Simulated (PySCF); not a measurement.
# Si3GeH9O3F

Si3GeH9O3F is a molecule, neutral, singlet. The structure, one conformer, was relaxed in the gas phase by PBE0-D3(BJ)/def2-SVP. No frequency run checks that it is a minimum.

SMILES: [F][Ge]([O][SiH3])([O][SiH3])[O][SiH3]

Coordinates in Å:
```
Ge1    -0.354    0.829    0.493
O2     -1.368   -0.513    0.918
Si3    -2.473   -1.446    0.070
O4      1.283    0.529    0.981
Si5     2.024   -0.626    1.943
O6     -0.432    1.128   -1.215
Si7     0.720    1.422   -2.396
F8     -0.920    2.221    1.321
H9     -3.581   -0.597   -0.454
H10    -1.796   -2.136   -1.068
H11    -3.006   -2.453    1.027
H12     1.835   -1.984    1.352
H13     3.472   -0.288    1.983
H14     1.451   -0.604    3.320
H15    -0.016    1.590   -3.679
H16     1.659    0.267   -2.498
H17     1.489    2.660   -2.077
```

Shieldings: GIAO PBE0/pcSseg-1. Shifts are against computed references at the same level: H TMS (σ 31.27 ppm), Si TMS (σ 352.0 ppm). Core levels by delta-SCF with SCAN, pcX-2 on the ionised atom and pcseg-1 elsewhere, spin-free X2C (2p3/2 is the spin-free 2p value less a third of a first-order spin-orbit splitting); from the vacuum level, for chosen atoms.

Give the NMR and core-level values of the distinct atoms.


```json
{"atoms": "Ge1", "bonded to": "1 F + 3 O", "σ (ppm)": "1421.9", "δ (ppm)": "-", "core level (eV)": "-"}
{"atoms": "O2 O6", "bonded to": "1 Ge + 1 Si", "σ (ppm)": "294.4", "δ (ppm)": "-", "core level (eV)": "1s 538.20"}
{"atoms": "Si3 Si7", "bonded to": "1 O + 3 H", "σ (ppm)": "379.4", "δ (ppm)": "-27.4", "core level (eV)": "2p3/2 107.78"}
{"atoms": "O4", "bonded to": "1 Ge + 1 Si", "σ (ppm)": "294.5", "δ (ppm)": "-", "core level (eV)": "1s 538.20"}
{"atoms": "Si5", "bonded to": "1 O + 3 H", "σ (ppm)": "379.7", "δ (ppm)": "-27.7", "core level (eV)": "2p3/2 107.78"}
{"atoms": "F8", "bonded to": "1 Ge", "σ (ppm)": "332.5", "δ (ppm)": "-", "core level (eV)": "1s 691.84"}
{"atoms": "H9 H10 H11", "bonded to": "1 Si", "σ (ppm)": "26.19", "δ (ppm)": "5.08", "core level (eV)": "-"}
{"atoms": "H12 H13 H14", "bonded to": "1 Si", "σ (ppm)": "26.18", "δ (ppm)": "5.08", "core level (eV)": "-"}
{"atoms": "H15 H16 H17", "bonded to": "1 Si", "σ (ppm)": "26.18", "δ (ppm)": "5.08", "core level (eV)": "-"}
```

Values are those of this one static structure, with the three H of a rotating XH3 group averaged; atoms that internal rotation interchanges would show their mean in an NMR spectrum.

By CAM-B3LYP/def2-SVPD (TDDFT singlets, Tamm-Dancoff triplets, ionisation by delta-SCF), where does absorption start, and what does vertical ionisation take?

The lowest singlet lies at 7.23 eV (f 0.003), the strongest of the first 6 at 7.59 eV (f 0.008), the lowest triplet at 6.84 eV; vertical ionisation takes 11.28 eV.

Shieldings and excitations lack spin-orbit coupling, which matters at and next to atoms heavier than Zn.

Cost: 3 timed runs behind this (inputs of 17 atoms) needed 56 s to 14 min of wall time each, on one thread of Arm Neoverse V2. Among them: PBE0/pcSseg-1 NMR shielding, 56 s; TDDFT CAM-B3LYP/def2-SVPD, 14 min. This isn't a like-for-like benchmark. The hosts were shared with other jobs, which can slow a run.
